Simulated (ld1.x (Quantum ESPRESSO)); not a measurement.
# LDA (PZ) RRKJ dataset for Am (Z = 95), scalar-relativistic all-electron reference.

```json
{
  "Element": "Am",
  "Generator": "ld1.x (Quantum ESPRESSO) 7.5",
  "Type": "norm-conserving RRKJ (Kleinman–Bylander form)",
  "Functional": "LDA (PZ)",
  "Relativity": "scalar-relativistic",
  "Frozen core": "[Xe] 4f14 5d10 5f7",
  "Valence charge": "10",
  "Reference configuration": "6s2 6p6 6d0 7s2 7p0",
  "Partial waves": "6s (bound): rc 2.50 bohr; 6p (bound): rc 2.70 bohr; 6d (bound, empty): rc 3.80 bohr",
  "Local potential": "all-electron potential smoothed inside 2.00 bohr (lloc = -1)",
  "Core correction": "none"
}
```

Occupied shells without a wave of their own: 7s. They enter only through the test configuration that unscreens the potential.

All-electron outer shells of the reference configuration (LDA (PZ), scalar-relativistic, ld1.x):

```
shell  level (eV)  outermost node (bohr)  outermost maximum (bohr)
   5d     -111.20                   0.41                      0.75
   6s      -51.07                   0.73                      1.26
   6p      -23.03                   0.83                      1.52
   7s       -4.07                   1.66                      3.39
   5f       -2.68                   0.41                      0.96
   6d       -1.35                   1.01                      2.45
   7p       -1.00                   2.15                      5.12
```

Task: Does the potential have ghost states?

Result: No extra level below or beside the all-electron valence levels (s, p, d, f tested).

Its largest configuration-test error is -7649 meV (6s2 6p6 6d0 7s0 7p0), which is poor. 1 of 9 tests not solved or not reliable. Not counted: 6s1 6p6 6d0 7s2 7p0 (solver errors, printed error -27.2 eV).

The run behind this took 2.8 s of wall time on one thread (processor not recorded).
